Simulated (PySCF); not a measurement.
## A survey of 19F NMR shifts

All values are calculated (PySCF 2.14.0 with density-fitted response routines): coordinates at the GFN2-xTB level, shieldings: GIAO PBE0/pcSseg-1. No relativistic terms, single conformer, no solvent, one averaged value for each set of equivalent atoms.

Shieldings were converted by a linear fit to measured shifts: 19F (scatter 6.0 ppm rms, 7.0 ppm with the 5 outliers that the fit left out vs CFCl3, solution or neat liquid, with a term for F on sp3 carbon). A few per cent of atoms miss by over 2 rms, more outside the fitted compound classes.

Q: Give the 19F shifts of `C=C=C[C@@H](C)F`, `CC#CCCF`.

A: 
```json
{"compound": "C=C=C[C@@H](C)F", "environment": "fluorine on an sp3 carbon", "δ (ppm)": "-167.7"}
{"compound": "CC#CCCF", "environment": "fluorine on an sp3 carbon", "δ (ppm)": "-210.0"}
```

Q: Order these by 19F shift, lowest first.
A. C/C=C1\[SiH2][C@@H](CC#N)[C@@H]1F
B. C=C1CC(F)C1
C. C/N=C\C#C[C@@]1([SiH3])C[C@H]1F
D. FC[C@@H]1[C@H]2C[C@@H]12
E. F[C@@H](Cl)[C@@H]1CO1

A: D (-214.5 ppm, fluorine on an sp3 carbon), C (-202.4 ppm, fluorine on an sp3 carbon), B (-169.1 ppm, fluorine on an sp3 carbon), A (-147.8 ppm, fluorine on an sp3 carbon), E (-130.1 ppm, fluorine on an sp3 carbon).

Run times: 7 timed runs behind this (PBE0/pcSseg-1 NMR shielding; inputs of 10 to 20 atoms) took 19 s to 1.9 min of wall time each (median 23 s), on one thread of Arm Neoverse N1 or Arm Neoverse V1. The hosts were shared, so the times are rough.
